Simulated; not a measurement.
Reactions of CH₇NSi (`NC[SiH3]`).

Computed with an electronic-structure code on PBE0-D4/def2-TZVP structures; ΔE is electronic, products minus reactants. CBS: MP2 limit from def2 TZ/QZ plus the TZ coupled-cluster correction, frozen cores. This one scheme is used for every species, atoms too. Functionals use def2-TZVPP. Open shells (•) are unrestricted, without spin–orbit coupling. Spin–orbit coupling would lower the free atoms: a little for C, Si. One conformer a species, not always the lowest. Close contacts that the SMILES don't draw, and that count in the energies: H···Al 1.95 Å in `CB[NH][AlH2]`.

```json
{"reaction": "`NC[SiH3]` + `N[Si](N)(O)O` → `N[Si](N)(O)O[SiH3]` + CH₃NH₂", "r2SCAN-D4 (eV)": "-1.23", "PBE0-D4 (eV)": "-1.16", "CCSD(T)/CBS(def2) (eV)": "-1.25"}
{"reaction": "`NC[SiH3]` → C• + 7 H• + N• + Si•", "r2SCAN-D4 (eV)": "34.07", "PBE0-D4 (eV)": "34.06", "CCSD(T)/CBS(def2) (eV)": "34.25"}
{"reaction": "`NC[SiH3]` + `CB[NH][AlH2]` → `NC[SiH2][NH][AlH2]` + `BC`", "r2SCAN-D4 (eV)": "0.76", "PBE0-D4 (eV)": "0.78", "CCSD(T)/CBS(def2) (eV)": "0.67"}
{"reaction": "`NC[SiH3]` → `[CH2]` (triplet) + `N[SiH3]`", "r2SCAN-D4 (eV)": "3.27", "PBE0-D4 (eV)": "3.53", "CCSD(T)/CBS(def2) (eV)": "3.49"}
{"reaction": "`NC[SiH3]` + `FCS` → `FCS[SiH3]` + CH₃NH₂", "r2SCAN-D4 (eV)": "-0.71", "PBE0-D4 (eV)": "-0.70", "CCSD(T)/CBS(def2) (eV)": "-0.69"}
{"reaction": "`NC[SiH3]` → `CN[SiH3]`", "r2SCAN-D4 (eV)": "-0.60", "PBE0-D4 (eV)": "-0.56", "CCSD(T)/CBS(def2) (eV)": "-0.60"}
{"reaction": "`NC[SiH3]` + H–F → `FC[SiH3]` + NH₃", "r2SCAN-D4 (eV)": "0.11", "PBE0-D4 (eV)": "0.20", "CCSD(T)/CBS(def2) (eV)": "0.23"}
{"reaction": "`NC[SiH3]` + `N[SiH2]F` → `F[SiH2]NC[SiH3]` + NH₃", "r2SCAN-D4 (eV)": "0.03", "PBE0-D4 (eV)": "0.01", "CCSD(T)/CBS(def2) (eV)": "0.02"}
```

Largest T1 diagnostic: 0.012, for `CB[NH][AlH2]`.

Wall times of runs on species here (2 to 14 atoms): PBE0-D4/def2-TZVPP single point (17 runs), 0.15 to 5.5 s each on 2 to 4 threads, plus one NVIDIA H100 GPU for one of the runs; PBE0-D4/def2-TZVP vibrational analysis (14 runs), 1.2 s to 2.8 min each on 2 to 4 threads. They ran on various AMD EPYC, Arm Neoverse and Intel Xeon processors (where recorded). Some hosts and some GPUs were shared, so the times are rough. The program was a development build.
